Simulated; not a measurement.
System: C2Cl3 (charge -1, singlet). It need not be the lowest isomer of its formula. Whether it binds its extra electron was not tested at this geometry. 
Structure (B3LYP-D3(BJ)/def2-TZVP minimum search):
```
C
C 1 1.3234
Cl 1 1.7743 2 120.03
Cl 2 1.8086 1 113.31 3 180.00
Cl 1 1.8188 2 131.06 4 0.00
```
Charge -1, spin multiplicity 1.

Basis-set convergence of Hartree-Fock and MP2 correlation energies (hartree) with the program. Correlated levels leave the core frozen unless marked. Spin-orbit coupling is left out. No relativistic terms.

| basis | functions | E(HF) | E(corr, MP2) |
|---|---|---|---|
| aug-cc-pV(D+d)Z | 142 | -1454.21178 | -0.73204 |
| aug-cc-pV(T+d)Z | 257 | (withheld) | (withheld) |

### Question
What belongs in the gaps?

### Answer

- aug-cc-pV(T+d)Z, E(HF): -1454.26607
- aug-cc-pV(T+d)Z, E(corr, MP2): -0.91216
